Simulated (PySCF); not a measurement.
Geometry:
| atom | x (Å) | y (Å) | z (Å) |
| --- | --- | --- | --- |
| Mo1 | -0.010 | 0.001 | 0.004 |
| C2 | -0.023 | 0.693 | 2.209 |
| C3 | 0.002 | -0.713 | 2.201 |
| H4 | 0.886 | 1.249 | 2.452 |
| H5 | -0.953 | 1.216 | 2.450 |
| H6 | -0.907 | -1.272 | 2.439 |
| H7 | 0.932 | -1.238 | 2.439 |
| C8 | -0.711 | 0.002 | -2.199 |
| C9 | 0.695 | 0.028 | -2.197 |
| H10 | -1.234 | -0.926 | -2.443 |
| H11 | -1.270 | 0.913 | -2.432 |
| H12 | 1.220 | 0.959 | -2.430 |
| H13 | 1.252 | -0.880 | -2.443 |
| C14 | 2.027 | 0.034 | 0.114 |
| O15 | 3.170 | 0.051 | 0.172 |
| C16 | -2.047 | -0.040 | 0.112 |
| O17 | -3.189 | -0.065 | 0.169 |
| C18 | -0.045 | 2.038 | -0.093 |
| O19 | -0.063 | 3.181 | -0.145 |
| C20 | 0.030 | -2.035 | -0.120 |
| O21 | 0.053 | -3.177 | -0.189 |

Theory: PBE0-D3(BJ)/def2-SVP geometry, shielding tensors at B3LYP/pcSseg-1 (def2-TZVP on Mo) (GIAO), in PySCF (rapidly exchanging positions averaged, gas phase, scalar relativity only through the core potential, a single conformation).

Referencing at the same level of theory: TMS for 13C (σ = 179.24 ppm) and 1H (σ = 31.38 ppm); 17O (σ = 334.04 ppm) vs H2O.

```tsv
atoms	nucleus	count	δ (ppm)
C2/C3/C8/C9	13C	4	?
C14/C16/C18/C20	13C	4	224.4
O15/O17/O19/O21	17O	4	430.8
H4/H5/H6/H7/H10/H11/H12/H13	1H	8	?
```

Estimate the values marked ?.

Results:


- C2/C3/C8/C9: 46.7 ppm, carbon bonded to C, Mo, 2 H
- H4/H5/H6/H7/H10/H11/H12/H13: 2.55 ppm, hydrogen on a carbon bonded to C, Mo

Mo is described by an effective core potential, so it has no shielding of its own here; spin–orbit effects on the atoms bonded to it, which can be large, are absent, and the values of these neighbours are rough. Shifts are as computed, not scaled to solution data. Of 1313 compounds with measured shifts, 239 miss one by over three times the rms of a fit or turn the order of signals round; such compounds aren't used in these exercises. Unscaled 17O shifts of doubly bonded oxygen tend to come out too high, by tens of ppm or more. Experimental scales use liquid or dissolved standards, which lie at an offset from isolated H2O (liquid H2O: subtract about 36 ppm).

The B3LYP/pcSseg-1 Mo:def2-TZVP NMR shielding run behind this (21 atoms in its input) took 44 s (wall time) on 2 threads of Intel Xeon 6975P-C, with a peak memory of 2.3 GiB. The host was shared with other jobs.
